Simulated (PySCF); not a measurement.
H6GaNO, singlet, geometry from GFN2-xTB (such geometries of metal compounds can be far from the true shape).

PySCF was given this input:
```python
from pyscf import gto, scf, dft
from pyscf.prop import polarizability

mol = gto.Mole()
mol.atom = '''
    Ga   -0.345727   -0.137813    0.331759
    H     0.133480   -1.078313    1.456274
    H    -1.786997   -0.257487   -0.204090
    O     0.388596    1.433018    0.258961
    H     0.334730    2.257283    0.728752
    N     0.825891   -0.798781   -1.350163
    H     0.614019   -0.136893   -2.095703
    H     0.737725   -1.743587   -1.715265
    H     1.794587   -0.641477   -1.075033
'''
mol.basis = '6-31g'
mol.charge = 0
mol.spin = 0
mol.verbose = 3
mol.build()

mf = dft.RKS(mol)
mf.xc = 'b3lyp'
mf.kernel()
alpha = mf.Polarizability().polarizability()[2, 2]
print('alpha_zz =', alpha)
```

Q: Give the Mulliken (on the basis functions themselves) charges in atom order at the level B3LYP/6-31G, polarisability in PySCF.

A: Ga1 0.52, H2 -0.14, H3 -0.14, O4 -0.84, H5 0.37, N6 -0.85, H7 0.36, H8 0.34, H9 0.36

Q: Give the number of basis functions at the level B3LYP/6-31G, polarisability.

A: 57

Q: What is the computed HOMO energy (B3LYP/6-31G, polarisability)?

A: -6.14 eV

Q: What is the computed polarisability along z (B3LYP/6-31G, polarisability)?

A: 32.7 bohr³

Q: Give the total energy at the level B3LYP/6-31G, polarisability.

A: -2058.141671 Ha

Q: Give the HOMO-LUMO gap at the level B3LYP/6-31G, polarisability.

A: 6.40 eV
